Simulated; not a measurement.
System: AlO$_{2}$H$_{5}$, charge 0, singlet. AlO2H5 (SMILES O.[OH][AlH2]).
B3LYP-D3(BJ)/def2-TZVP minimum from the program:
```xyz
8

Al     0.6265    -0.3983    -0.1273
H      1.1682    -1.0961     1.1931
H      1.6157    -0.0059    -1.3004
O     -1.0329    -0.7181    -0.5619
H     -1.3057    -1.0134    -1.4303
O     -0.0505     1.3120     0.6941
H     -0.9915     1.1705     0.4802
H      0.0368     1.3708     1.6544
```

Atomisation energy term by term, kcal/mol (programs: the program). UHF or UKS for unpaired electrons; spin-orbit terms are left out. Cores are frozen in correlated methods. Rows without X2C or -DK are non-relativistic. CBS(X,Y): correlation extrapolated as X^-3, Hartree-Fock from the larger set. A bracket is a step between two methods taken in the basis named. 'core' is core correlation in cc-pwCVTZ (1s frozen past Ne), 'X2C' scalar relativity in cc-pVTZ-DK, both at CCSD(T). Where a partner has so few electrons that a lower coupled-cluster level is exact, that level stands in.

```
term                                       basis  kcal/mol
------------------  ----------------------------  --------
Hartree-Fock                         cc-pV(Q+d)Z    440.26
CCSD correlation    CBS(cc-pV(T+d)Z,cc-pV(Q+d)Z)    172.62
(T)                 CBS(cc-pV(T+d)Z,cc-pV(Q+d)Z)      8.87
CCSDT(Q) - CCSD(T)                   cc-pV(D+d)Z      0.64
core correlation                       cc-pwCVTZ      0.20
scalar relativity                X2C, cc-pVTZ-DK     -1.12
sum: De                                              621.5
```
